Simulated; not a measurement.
Reactions of C$_{2}$H$_{7}$BSi, SMILES `BC1C[SiH2]1`.

Gas-phase electronic energies from the program, PBE0-D4/def2-TZVP geometries. CCSD(T)/CBS adds triple-zeta CCSD(T) − MP2 to the extrapolated MP2 energy (def2 sets, frozen cores). This one scheme is used for every species. For Ge outer-core shells are correlated without core-valence functions, which leaves a few kJ/mol of doubt a bond. Scalar relativity is left out up to krypton. One conformer a species, not always the lowest.

Task: Order these by ΔE at CCSD(T)/CBS, lowest first. (Estimate.)
A. `BC1C[SiH2]1` + `N=CCl` → `B/N=C\Cl` + `C1C[SiH2]1`
B. `BC1C[SiH2]1` + `CBS` → `BSBC` + `C1C[SiH2]1`
C. `BC1C[SiH2]1` + `[OH][GeH3]` → `B[O][GeH3]` + `C1C[SiH2]1`
D. `BC1C[SiH2]1` + `C1[SiH2][SiH2]1` → `BC1[SiH2][SiH2]1` + `C1C[SiH2]1`
E. `BC1C[SiH2]1` + `N=C([SiH3])S` → `BSC(=N)[SiH3]` + `C1C[SiH2]1`
F. `BC1C[SiH2]1` + H₂O → `OC1C[SiH2]1` + BH₃

Result: C (-0.83 eV), A (-0.53 eV), E (-0.34 eV), B (-0.07 eV), D (+0.06 eV), F (+1.81 eV).

Largest T1 diagnostic: 0.015, for `BSC(=N)[SiH3]`.

Wall times of runs on species here: PBE0-D4/def2-TZVP vibrational analysis (14 runs), 0.8 s to 3.2 min each. They ran on 2 to 4 threads of various AMD EPYC, Arm Neoverse and Intel Xeon processors (where recorded). Some shared hosts; development build.
